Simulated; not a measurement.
BiF$_{3}$, charge -1, doublet, geometry from GFN2-xTB (such geometries of metal compounds can be far from the true shape) (a state made from the parent by changing its charge; the spin is typed, not shown lowest) (core potentials on Bi) (a gas-phase anion, which may not be bound at this level); BLYP/def2-SVP.

Starting point, a job that works:

Here is a job for the program.
Input:
```yaml
crystal:
  periodic: [false, false, false]
  atoms:
    - {symbol: Bi, position_ang: [-0.00000000, 0.00000000, -0.00000000]}
    - {symbol: F, position_ang: [-1.82625889, -1.38897808, -0.00746710]}
    - {symbol: F, position_ang: [-0.28966236, 2.27575214, 0.03981639]}
    - {symbol: F, position_ang: [2.11592124, -0.88677405, -0.03234929]}
basis:
  gaussian:
    orbitals: def2-SVP
hamiltonian:
  xc: blyp
total_charge: -1
magnetization: {spin_polarized: true, initial_magnetization: 1}
```

It converges to -513.96088 Eh.

Edit:
```diff
 magnetization: {spin_polarized: true, initial_magnetization: 1}
+accuracy: tight
```

Q: Predict the outcome of the edited job.

A: accuracy has a value that isn't offered. The program stops before any SCF cycle: `Error: YAML parse error: error: line 15 column 1: unknown variant 'tight', expected one of low, medium, high`.

Edit:
```diff
   atoms:
-    - {symbol: Bi, position_ang: [-0.00000000, 0.00000000, -0.00000000]}
+    - {symbol: Bi, position: [-0.00000000, 0.00000000, -0.00000000]}
```

Q: Predict the outcome of the edited job.

A: position was typed without its unit. The program stops before any SCF cycle: `Error: invalid value for 'crystal.atoms': an atom of a molecule in open space has symbol and position_ang alone`.

Edit:
```diff
 total_charge: -1
-magnetization: {spin_polarized: true, initial_magnetization: 1}
```

Q: Predict the outcome of the edited job.

A: The magnetization block was left out for an open shell. The run ends without an error, but with the result of another method (restricted open-shell): -513.96062 Eh against -513.96088 Eh for the correct input (0.165 kcal/mol).

Edit:
Input:
```diff
   gaussian:
-    orbitals: def2-SVP
+  orbitals: def2-SVP
 hamiltonian:
```

Q: Predict the outcome of the edited job.

A: The block under gaussian lost its indent. The program stops before any SCF cycle: `Error: YAML parse error: error: line 9 column 11: 'gaussian:' is empty; name the basis at 'orbitals', or remove the key`.
